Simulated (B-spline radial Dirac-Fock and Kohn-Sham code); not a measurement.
**Kohn-Sham estimates against Dirac-Fock for the levels of Cm³⁵⁺**

System: the Cm³⁵⁺ ion, [Kr] 4d10 4f14 5s1.

The density-functional columns are spherical, spin-unpolarised Dirac-Kohn-Sham results without Breit or QED terms: −ε is minus the orbital energy of the initial state and ΔSCF the difference of two total energies. The reference in the last column comes from Dirac-Fock ΔSCF + Breit + QED. All numbers are from a radial atomic solver, in eV; a selection of levels is shown. The Kohn-Sham columns are given as differences from the reference. For the 1s level of heavy atoms much of the gap between ΔSCF and the reference is the Breit and QED part, -855.4 eV here; for other levels the error of the functional can be larger.

```
     level  LDA −ε − DF  LDA ΔSCF − DF  Dirac-Fock
    K (1s)        +11.2         +858.1    129400.7
   L1 (2s)       -201.1          -22.2     25679.8
L2 (2p1/2)       -119.2         +111.5     24804.8
L3 (2p3/2)       -171.1           +6.9     20117.4
   M1 (3s)       -134.5          -69.0      7459.2
M2 (3p1/2)       -107.9          -37.7      7063.6
M3 (3p3/2)       -110.8          -49.5      5957.9
M4 (3d3/2)        -86.4          -15.0      5345.2
M5 (3d5/2)        -90.0          -21.6      5128.5
N2 (4p1/2)        -67.9          -32.1      2576.2
N3 (4p3/2)        -67.1          -34.2      2271.6
N4 (4d3/2)        -52.5          -19.1      1984.7
N5 (4d5/2)        -52.6          -20.0      1928.5
N6 (4f5/2)        -33.8           +0.5      1552.2
N7 (4f7/2)        -34.6           -0.5      1537.2
   O1 (5s)         -8.4          +11.7      1329.3
```

For the outermost level NIST gives 1340 ± 70 eV (theoretical); the differences from it are LDA −ε -19.08, LDA ΔSCF +0.99, Dirac-Fock -10.73 eV.

Values without a named source are computed, but for edge energies of neutral atoms, which are taken from tables.
